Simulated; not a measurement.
All-electron atom: neutral moscovium in [Rn] 5f14 6d10 7s2 7p3 (a chosen configuration; the ground configuration is not known).

All-electron calculation, Dirac Kohn-Sham, PBE, spin-unpolarised, spherical densities, point nucleus; open shells fill j = l - 1/2 first. Program: a radial shooting solver on a logarithmic mesh with Libxc functionals.

Energy parts (hartree):
total: -51223.2819
kinetic: 78337.4756
electron-nucleus: -146816.8232
Hartree: 18004.2902
exchange-correlation: -748.2245

Orbitals (lengths in bohr, moments of r in powers of bohr; r(max) is where P^2 peaks):
| orbital | occ. | eigenvalue (hartree) | r(max) |
|---|---|---|---|
| 1s1/2 | 2 | -7651.192 | 0.004770 |
| 2s1/2 | 2 | -1577.114 | 0.03245 |
| 2p1/2 | 2 | -1526.995 | 0.02079 |
| 2p3/2 | 4 | -1058.084 | 0.03350 |
| 3s1/2 | 2 | -424.8617 | 0.09428 |
| 3p1/2 | 2 | -403.1099 | 0.08580 |
| 3p3/2 | 4 | -289.0380 | 0.1103 |
| 3d3/2 | 4 | -259.7249 | 0.08317 |
| 3d5/2 | 6 | -241.1541 | 0.08900 |
| 4s1/2 | 2 | -123.0738 | 0.2094 |
| 4p1/2 | 2 | -112.8921 | 0.2043 |
| 4p3/2 | 4 | -80.09376 | 0.2489 |
| 4d3/2 | 4 | -65.74723 | 0.2349 |
| 4d5/2 | 6 | -60.67558 | 0.2460 |
| 4f5/2 | 6 | -41.88870 | 0.2003 |
| 4f7/2 | 8 | -40.38352 | 0.2049 |
| 5s1/2 | 2 | -32.88660 | 0.4162 |
| 5p1/2 | 2 | -28.39051 | 0.4204 |
| 5p3/2 | 4 | -18.82087 | 0.5032 |
| 5d3/2 | 4 | -12.70827 | 0.5177 |
| 5d5/2 | 6 | -11.39630 | 0.5402 |
| 6s1/2 | 2 | -6.43577 | 0.8152 |
| 6p1/2 | 2 | -4.78117 | 0.8540 |
| 5f5/2 | 6 | -4.12276 | 0.5730 |
| 5f7/2 | 8 | -3.83168 | 0.5849 |
| 6p3/2 | 4 | -2.64881 | 1.045 |
| 6d3/2 | 4 | -0.82205 | 1.220 |
| 6d5/2 | 6 | -0.64322 | 1.292 |
| 7s1/2 | 2 | -0.62753 | 1.810 |
| 7p1/2 | 2 | -0.27098 | 2.104 |
| 7p3/2 | 1 | -0.09329 | 2.975 |

The highest occupied level is 7p3/2 at -2.539 eV. Summed over all electrons, <r^2> = 92.20 bohr^2, which gives a Langevin (diamagnetic) susceptibility term of -73 x 10^-6 cm^3/mol. The density falls to 0.001 e/bohr^3 at r = 4.69 bohr.

Run time: the run behind this took 0.33 s (wall time) on one thread (processor not recorded).
